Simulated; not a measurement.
Results of a calculation; reference values are marked as such.
The germanium ion Ge3+, configuration [Ar] 3d10 4s1. Level of theory: scalar-relativistic Kohn-Sham, PBEsol, spin-polarised, spherical densities, finite nucleus; open shells are filled with parallel spins first; Fermi nuclear charge, rms radius 4.0742 fm (a radial shooting solver on a logarithmic mesh with Libxc functionals).

Normalised radial functions P(r) = r R(r), r in bohr:

r,3s up,3d up,4s up
0.005951,0.2256,0.0001,0.0758
0.007749,0.2740,0.0002,0.0921
0.01009,0.3260,0.0004,0.1096
0.01324,0.3786,0.0009,0.1272
0.01725,0.4204,0.0020,0.1412
0.02246,0.4400,0.0041,0.1477
0.02948,0.4185,0.0085,0.1403
0.03838,0.3357,0.0171,0.1121
0.04998,0.1738,0.0335,0.0573
0.0656,-0.0786,0.0649,-0.0281
0.08542,-0.3761,0.1189,-0.1281
0.1112,-0.6458,0.2077,-0.2174
0.146,-0.7623,0.3477,-0.2519
0.1901,-0.5881,0.5343,-0.1846
0.2475,-0.0897,0.7562,-0.0062
0.3249,0.6226,0.9787,0.2342
0.4231,1.2098,1.1257,0.3962
0.5509,1.4153,1.1475,0.3599
0.7231,1.1806,1.0258,0.0793
0.9416,0.7326,0.8070,-0.3284
1.226,0.3324,0.5521,-0.6892
1.609,0.1006,0.3136,-0.8414
2.096,0.0199,0.1449,-0.7210
2.729,0.0022,0.0495,-0.4404
3.582,0.0001,0.0108,-0.1784
4.664,0.0000,0.0014,-0.0459
6.073,0.0000,0.0001,-0.0065

3s up: eigenvalue -202.16 eV, 2 radial nodes at r = 0.0608, 0.257 bohr, <r> = 0.625 bohr, 90 % of the charge inside 0.935 bohr. 3d up: eigenvalue -63.215 eV, 0 radial nodes, <r> = 0.728 bohr, 90 % of the charge inside 1.23 bohr. 4s up: eigenvalue -41.197 eV, 3 radial nodes at r = 0.0605, 0.249, 0.764 bohr, <r> = 1.84 bohr, 90 % of the charge inside 2.69 bohr.

The run behind this took 0.18 s of wall time on one thread (processor not recorded).
